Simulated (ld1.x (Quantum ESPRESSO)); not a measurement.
## Building the TM potential for Pm (LDA (PZ), scalar-relativistic).

ld1.x (Quantum ESPRESSO) 7.5 input, shortened:

```
&input
   title='Pm', zed=61., rel=1, dft='PZ', iswitch=3,
   config='[Xe] 4f4 5d1 6s2 6p0'
 /
 &inputp
   pseudotype=2, tm=.true., lloc=-1, rcloc=2.00,
   nlcc=.true.
 /
3
5S  1  0   2.00   0.00  1.80  1.80  0.0
5P  2  1   6.00   0.00  2.75  2.75  0.0
5D  3  2   1.00   0.00  2.50  2.50  0.0
 &test
   configts(1)='5s2 5p6 5d1 6s2 6p0'
 /
```

Occupied shells without a wave of their own: 6s. They enter only through the test configuration that unscreens the potential, and ld1.x also counts them in the model core charge.

All-electron outer shells of the reference configuration (LDA (PZ), scalar-relativistic, ld1.x):

| shell | level (eV) | outermost node (bohr) | outermost maximum (bohr) |
| --- | --- | --- | --- |
| 4d | -129.20 | 0.29 | 0.60 |
| 5s | -45.34 | 0.70 | 1.27 |
| 5p | -25.43 | 0.75 | 1.44 |
| 4f | -7.69 | – | 0.62 |
| 6s | -4.08 | 1.70 | 3.50 |
| 5d | -2.98 | 0.85 | 2.07 |
| 6p | -1.40 | 2.03 | 4.72 |

Question: Does the generator finish with these settings?

Answer: Yes, a potential is produced.

Question: Estimate the cutoffs (Ry, on a coarse ladder) from which the occupation-weighted sum of valence levels, in a spherical-Bessel basis at the reference potential, stays within 10 and 1 mRy of its value at 400 Ry.

Answer: 45 Ry and 80 Ry.

Question: Does the potential have ghost states?

Answer: No extra level below or beside the all-electron valence levels (s, p, d, f tested).

Question: Which valence shell sets the plane-wave cutoff?

Answer: 5s: its level needs 50 Ry to come within 1 mRy, against 40 Ry for 6s.

Question: Tests: 5s2 5p6 5d1 6s1 6p0; 5s2 5p6 5d1 6s0 6p0; 5s2 5p6 5d0 6s0 6p0; 5s2 5p6 5d0 6s2 6p1; 5s2 5p6 5d0 6s2 6p0; 5s2 5p6 5d1 6s0 6p2; 5s1 5p6 5d1 6s2 6p0. Which has the largest error in its energy relative to the reference configuration, and how large is it?

Answer: 5s2 5p6 5d0 6s0 6p0, with -1249 meV (all-electron minus pseudo) on +38.24 eV.

ld1.x takes every shell without a wave as core, so the model core holds the 6s electrons as well and exchange and correlation see them twice. This cancels in the reference configuration, but the file is broken for other ones, and its errors say nothing about a proper core correction.

Cost: the calculation behind this took 2.8 s of wall time on one thread (processor not recorded).
